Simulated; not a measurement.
Values are calculated unless marked as measured or tabulated.
Species: Md55+. Configuration: [Kr] 4d10. Level of theory: scalar-relativistic Kohn-Sham, PBEsol, spin-polarised, spherical densities, finite nucleus; Fermi nuclear charge, rms radius 5.89 fm (estimated from 0.836 A^(1/3) + 0.57 fm) (a radial shooting solver on a logarithmic mesh with Libxc functionals).

Normalised radial functions P(r) = r R(r), r in bohr:

r	4d
0.0006368	0.0000
0.0008225	0.0001
0.001054	0.0001
0.001362	0.0002
0.001745	0.0005
0.002254	0.0009
0.002888	0.0017
0.003731	0.0034
0.004781	0.0064
0.006176	0.0123
0.007914	0.0231
0.01022	0.0437
0.0131	0.0797
0.01692	0.1446
0.02169	0.2495
0.02801	0.4194
0.0359	0.6553
0.04637	0.9597
0.05942	1.2493
0.07676	1.3963
0.09836	1.1917
0.1271	0.4662
0.1628	-0.6435
0.2103	-1.7432
0.2695	-2.1761
0.3482	-1.7533
0.4461	-0.9330
0.5763	-0.2946
0.7385	-0.0529
0.954	-0.0041
1.222	-0.0001

4d: eigenvalue -3516.4 eV, 1 radial node at r = 0.142 bohr, <r> = 0.278 bohr, 90 % of the charge inside 0.405 bohr.

Time and hardware: the run behind this took 0.19 s on one thread (processor not recorded).
